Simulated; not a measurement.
Someone proposes this structure and relaxes it. NbH4, start shape: trigonal monopyramidal.

```xyz
5

Nb     0.0000     0.0000    -0.4130
H      0.0000     0.0000     1.6519
H      2.0649     0.0000    -0.4130
H     -1.0324     1.7882    -0.4130
H     -1.0324    -1.7882    -0.4130
```
Charge 0, spin multiplicity 2.

Problem. What does the optimisation end at, by CCSD(T)/def2-TZVP with def2 ECPs, unrestricted, no frozen orbitals as run?

Solution. After 9 energy evaluations the energy has fallen by 186.4 kJ/mol and the intended bonds are there, in a shape that is tetrahedral. The end point (D2d): not tested (no Hessian).

Final distances Nb1–H2 1.762 Å, Nb1–H3 1.762 Å, Nb1–H4 1.762 Å, Nb1–H5 1.762 Å; angles at Nb1 105, 105, 112, 112, 112, 112°.

At the end point <S²> of the reference = 0.77. Frozen orbitals beyond the core potentials: 0. Spin–orbit coupling is left out, which matters for heavy atoms. The multiplicity was held at 2; other spin states were not compared, and one may lie lower. Bonds are judged by distance (1.2 times the sum of covalent radii, 1.32 for bridging hydrogen, 1.5 where pieces are held stiffly; atoms across a flat four-ring of two O, N, S or halogen bridges, and doubly bridged s-block atoms, are not joined).
